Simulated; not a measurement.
All-electron atom: Ca+ in [Ne] 3s1.75 3p6 4s1 4p0.25 (fractional occupations, a model configuration).

Calculated with a radial shooting solver on a logarithmic mesh with Libxc functionals: scalar-relativistic Kohn-Sham, PBE, spin-polarised, spherical densities, finite nucleus; open shells are filled with parallel spins first; Fermi nuclear charge, rms radius 3.4776 fm.

Energy parts (eV):
total: -18494.376
kinetic: 18620.613
electron-nucleus: -43755.631
Hartree: 7612.665
exchange-correlation: -972.023

Orbitals (lengths in bohr, moments of r in powers of bohr; r(max) is where P^2 peaks; r(90%) holds 90 % of the orbital's charge):
| orbital | occ. | eigenvalue (eV) | <1/r> | r(90%) | <r^4> | r(max) |
|---|---|---|---|---|---|---|
| 1s up | 1 | -3959.575 | 19.74 | 0.137 | 0.0001626 | 0.05028 |
| 1s down | 1 | -3959.443 | 19.74 | 0.137 | 0.0001626 | 0.05028 |
| 2s up | 1 | -424.3711 | 4.047 | 0.567 | 0.04384 | 0.2999 |
| 2s down | 1 | -424.2415 | 4.047 | 0.567 | 0.04380 | 0.2999 |
| 2p up | 3 | -344.7559 | 3.950 | 0.541 | 0.03683 | 0.2466 |
| 2p down | 3 | -344.6223 | 3.950 | 0.540 | 0.03679 | 0.2466 |
| 3s up | 1 | -56.4400 | 1.218 | 1.72 | 3.736 | 0.9903 |
| 3s down | 0.75 | -55.9302 | 1.218 | 1.72 | 3.726 | 0.9911 |
| 3p up | 3 | -37.1968 | 1.090 | 1.93 | 6.002 | 1.042 |
| 3p down | 3 | -36.6907 | 1.091 | 1.93 | 5.928 | 1.043 |
| 3d up | 0 | -10.1895 | 0.7318 | 3.21 | 47.00 | 1.204 |
| 3d down | 0 | -9.5309 | 0.7509 | 3.03 | 37.15 | 1.200 |
| 4s up | 1 | -10.0765 | 0.3734 | 5.08 | 283.0 | 3.087 |
| 4p up | 0.25 | -6.8215 | 0.3088 | 6.16 | 606.3 | 3.641 |

The highest occupied level is 4p up at -6.822 eV. The configuration is held as typed, so some empty levels lie below it. Spin moment in Bohr magnetons: 1.5. Summed over all electrons, <r^2> = 33.48 bohr^2, which gives a Langevin (diamagnetic) susceptibility term of -26.5 x 10^-6 cm^3/mol. The electron density at the nucleus is 6186 e/bohr^3 (large components only). The spin density at the nucleus is 11.147 e/bohr^3 (1s 0.102, 2s 0.032, 3s 7.767, 4s 3.246). The density falls to 0.001 e/bohr^3 at r = 4.48 bohr.

Run on one thread of a shared host, so times are rough (Arm Neoverse N1): 0.22 s of CPU time, 0.23 s wall, 18 iterations on 2314 mesh points.
